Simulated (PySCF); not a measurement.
## Simulated characterisation data

Calculated, not measured (PySCF): σ from GIAO-PBE0/pcSseg-1, J: B3LYP/pcJ-1 (pcSseg-1 on Br), structure optimised with PBE0-D3(BJ)/def2-SVP. Relativity neglected, one computed conformer, fast rotation and ring inversion assumed for equivalent nuclei, in vacuum.

Scale: ¹H and ¹³C vs TMS (reference shieldings calculated alike). Multiplet labels drop J under 1 Hz and among equivalent protons, and merge close values. Unscaled 3J(H,H) run several per cent high. Shifts are as computed. Against solution values, carbons near 30 ppm lie about +2 ppm off and those near 130 ppm about +5 ppm; carbons on Br a further +13 ppm. Of 1211 compounds with measured shifts, 218 miss one by over three times the rms of a fit or turn the order of signals round; such compounds aren't used in these exercises. Spin–orbit coupling, which shields carbons bonded to Br, is absent.

Compound 1 (C2H4Br2). ¹H NMR (500 MHz, computed): δ 5.98 (q, J = 8.1 Hz, 1H), 2.07 (d, J = 8.1 Hz, 3H). ¹³C{¹H} NMR (computed): δ 76.9, 37.1. Structure: `BrC(C)Br`.

Compound 2 (C2H6Zn). ¹H NMR (500 MHz, computed): δ -0.49 (s, 6H). ¹³C{¹H} NMR (computed): δ -14.3. Structure: dimethylzinc ([CH3][Zn][CH3]).

Cost: 4 timed runs behind this (inputs of 8 to 9 atoms) took 6.7 to 35 s of wall time each, on one thread of Arm Neoverse V1. The hosts were shared, so the times are rough.
